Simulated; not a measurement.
Values are calculated unless marked as measured or tabulated.
Yb III, 68 electrons, occupied as [Xe] 4f14 (the NIST ground configuration).

Code: a radial shooting solver on a logarithmic mesh with Libxc functionals. Model: Dirac Kohn-Sham, LDA (Slater exchange, Perdew-Wang correlation), spin-unpolarised, spherical densities, finite nucleus; Fermi nuclear charge, rms radius 5.3108 fm.

Energy parts (eV):
total: -382726.21
kinetic: 424948.43
electron-nucleus: -949542.35
Hartree: 149638.60
exchange-correlation: -7770.90

Orbitals (lengths in bohr, moments of r in powers of bohr; r(90%) holds 90 % of the orbital's charge):
| orbital | occ. | eigenvalue (eV) | <1/r> | r(90%) | <r> | <r^4> | small-component weight |
|---|---|---|---|---|---|---|---|
| 1s1/2 | 2 | -61111.21 | 80.55 | 0.0357 | 0.01968 | 7.578e-07 | 6.89e-02 |
| 2s1/2 | 2 | -10361.49 | 19.45 | 0.129 | 0.08281 | 0.0001159 | 1.55e-02 |
| 2p1/2 | 2 | -9888.794 | 19.43 | 0.114 | 0.06874 | 0.00007046 | 1.55e-02 |
| 2p3/2 | 4 | -8842.964 | 16.68 | 0.124 | 0.07624 | 0.00009818 | 1.42e-02 |
| 3s1/2 | 2 | -2346.126 | 7.126 | 0.318 | 0.2165 | 0.004361 | 5.02e-03 |
| 3p1/2 | 2 | -2136.669 | 7.047 | 0.310 | 0.2062 | 0.003885 | 4.97e-03 |
| 3p3/2 | 4 | -1914.759 | 6.341 | 0.330 | 0.2203 | 0.004972 | 4.58e-03 |
| 3d3/2 | 4 | -1556.343 | 6.232 | 0.302 | 0.1936 | 0.003448 | 4.47e-03 |
| 3d5/2 | 6 | -1507.810 | 6.061 | 0.307 | 0.1979 | 0.003720 | 4.36e-03 |
| 4s1/2 | 2 | -472.6815 | 2.986 | 0.702 | 0.4882 | 0.1059 | 1.63e-03 |
| 4p1/2 | 2 | -387.8892 | 2.877 | 0.723 | 0.4957 | 0.1179 | 1.54e-03 |
| 4p3/2 | 4 | -337.4547 | 2.629 | 0.770 | 0.5285 | 0.1521 | 1.39e-03 |
| 4d3/2 | 4 | -197.6021 | 2.407 | 0.834 | 0.5538 | 0.2086 | 1.21e-03 |
| 4d5/2 | 6 | -188.4222 | 2.346 | 0.851 | 0.5654 | 0.2268 | 1.17e-03 |
| 4f5/2 | 6 | -18.6818 | 1.754 | 1.35 | 0.7688 | 2.165 | 7.10e-04 |
| 4f7/2 | 8 | -17.3586 | 1.720 | 1.39 | 0.7893 | 2.534 | 6.89e-04 |
| 5s1/2 | 2 | -69.8660 | 1.107 | 1.75 | 1.208 | 4.072 | 3.25e-04 |
| 5p1/2 | 2 | -46.8491 | 0.9701 | 2.01 | 1.362 | 7.039 | 2.54e-04 |
| 5p3/2 | 4 | -40.6518 | 0.8828 | 2.18 | 1.477 | 9.766 | 2.16e-04 |
| 5d3/2 | 0 | -13.8056 | 0.5459 | 3.67 | 2.349 | 76.72 | 8.11e-05 |
| 5d5/2 | 0 | -13.4153 | 0.5302 | 3.76 | 2.411 | 84.61 | 7.65e-05 |
| 5f5/2 | 0 | -3.7809 | 0.1583 | 11.2 | 7.512 | 6460 | 7.64e-06 |
| 5f7/2 | 0 | -3.7754 | 0.1585 | 11.2 | 7.533 | 6521 | 7.96e-06 |
| 6s1/2 | 0 | -15.2564 | 0.3985 | 4.59 | 3.187 | 190.4 | 5.12e-05 |
| 6p1/2 | 0 | -10.8443 | 0.3306 | 5.58 | 3.843 | 412.1 | 3.69e-05 |
| 6p3/2 | 0 | -10.0857 | 0.3106 | 5.92 | 4.091 | 525.6 | 3.36e-05 |

The highest occupied level is 4f7/2 at -17.359 eV. The density falls to 0.001 e/bohr^3 at r = 3.30 bohr. The electron density at the nucleus is 1.022e+06 e/bohr^3. Summed over all electrons, <r^2> = 36.12 bohr^2, which gives a Langevin (diamagnetic) susceptibility term of -28.6 x 10^-6 cm^3/mol.

Timing: the calculation behind this took 0.18 s on one thread (processor not recorded).
